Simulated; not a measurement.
The numbers below are computed, except where a source is named.
Species: Ni V. Configuration: [Ne] 3s2 3p5 3d6 4p1 (not the ground configuration).

Level of theory: Dirac Kohn-Sham, OLYP, spin-unpolarised, spherical densities, finite nucleus; open shells fill j = l - 1/2 first; Fermi nuclear charge, rms radius 3.7757 fm (a radial shooting solver on a logarithmic mesh with Libxc functionals).

Energy parts (Ry):
| part | energy |
|---|---|
| total | -3026.25599 |
| kinetic | 3075.87976 |
| electron-nucleus | -7141.73967 |
| Hartree | 1162.38486 |
| exchange-correlation | -122.78095 |

Orbitals (lengths in bohr, moments of r in powers of bohr; <r^-3> diverges for s and p1/2; r(max) is where P^2 peaks; r(90%) holds 90 % of the orbital's charge):
orbital  occ.  eigenvalue (Ry)   <r^-3>     <r^2>   r(max)  r(90%)
1s1/2       2        -609.3436        -  0.003936  0.03540  0.0966
2s1/2       2        -78.09332        -   0.07059   0.2045   0.379
2p1/2       2        -68.90171        -   0.05570   0.1630   0.349
2p3/2       4        -67.61484    607.8   0.05726   0.1656   0.353
3s1/2       2        -13.60344        -    0.5951   0.6330    1.07
3p1/2       2        -10.74775        -    0.6369   0.6320    1.12
3p3/2       3        -10.57163    83.84    0.6511   0.6391    1.14
3d3/2       4         -5.85034    9.412    0.7777   0.5932    1.30
3d5/2       2         -5.82639    9.234    0.7831   0.5954    1.31
4s1/2       0         -3.67637        -     4.082    1.722    2.75
4p1/2       1         -2.98226        -     5.096    1.901    3.10
4p3/2       0         -2.95795    11.63     5.180    1.918    3.12
4d3/2       0         -1.97475    1.069     8.595    2.449    4.05
4d5/2       0         -1.97203    1.052     8.623    2.455    4.06
5p1/2       0         -1.48571        -     19.21    4.132    5.82
5p3/2       0         -1.47692    4.219     19.40    4.154    5.85
4f5/2       0         -1.27143  0.05317     14.72    3.339    5.27
4f7/2       0         -1.27137  0.05313     14.72    3.339    5.27

The highest occupied level is 4p1/2 at -40.576 eV. The configuration is held as typed, so some empty levels lie below it. The electron density at the nucleus is 1.96e+04 e/bohr^3. The density falls to 0.001 e/bohr^3 at r = 3.29 bohr.

Cost: the calculation behind this took 0.11 s (wall time) on one thread (processor not recorded).
